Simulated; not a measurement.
Harmonic frequencies (cm⁻¹) at PBE0-D4/def2-TZVP from the program: 241, 540, 570, 673, 947, 960, 1009, 1059, 1115, 1228, 1458, 2597, 2690, 3140, 3224.

(1) Which molecule is it?
A. `C#CC[TeH]`
B. `C#CC(O)S`
C. `NC1CC1=O`
D. `BCBr`

Results:

(1) D.

Wall times of runs on species here: PBE0-D4/def2-TZVP vibrational analysis (4 runs), 34 s to 2.9 min each. They ran on 2 threads of various AMD EPYC and Arm Neoverse processors. Shared hosts; development build.
